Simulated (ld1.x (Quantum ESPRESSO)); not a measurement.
## Configuration tests for Ti (RRKJ)

ld1.x (Quantum ESPRESSO) 7.5 input, shortened:

```
&input
   title='Ti', zed=22., rel=2, dft='PZ', iswitch=3,
   config='[Ar] 3d2 4s2 4p0', rel_dist='average'
 /
 &inputp
   pseudotype=2, tm=.false., rho0=0.001, lloc=2,
   nlcc=.true., new_core_ps=.true., rcore=1.10
 /
3
3S  1  0   2.00   0.00  1.35  1.35  0.0
3P  2  1   6.00   0.00  1.60  1.60  0.0
3D  3  2   2.00   0.00  1.95  1.95  0.0
 &test
   configts(1)='3s2 3p6 3d2 4s2 4p0'
 /
```

Open shells are filled in proportion to 2j + 1 (rel_dist='average').

Occupied shells without a wave of their own: 4s. They enter only through the test configuration that unscreens the potential, and ld1.x also counts them in the model core charge.

Energies are relative to the spin-unpolarised reference configuration 3s2 3p6 3d2 4s2 4p0; without spin polarisation the order of configurations can differ from experiment. The d channel is local and has no spin–orbit splitting in the pseudo-atom.

ld1.x takes every shell without a wave as core, so the model core holds the 4s electrons as well and exchange and correlation see them twice. This cancels in the reference configuration, but the file is broken for other ones, and its errors say nothing about a proper core correction.

| valence configuration | charge | ΔE all-electron (eV) | error AE − PS (meV) |
| --- | --- | --- | --- |
| 3s2 3p6 3d2 4s1 4p0 | +1 | 7.536 | +151 |
| 3s2 3p6 3d2 4s0 4p0 | +2 | 21.336 | -14 |
| 3s2 3p6 3d1 4s0 4p0 | +3 | 48.525 | -36 |
| 3s2 3p6 3d2.5 4s1.5 4p0 | 0 | 0.324 | +95 |
| 3s2 3p6 3d1 4s2 4p1 | 0 | 4.814 | -141 |
| 3s2 3p5 3d2 4s2 4p0 | +1 | 45.511 | -78 |
| 3s2 3p6 3d1 4s2 4p0 | +1 | 9.980 | +38 |

Cost: the calculation behind this took 2 s of wall time on one thread (processor not recorded).
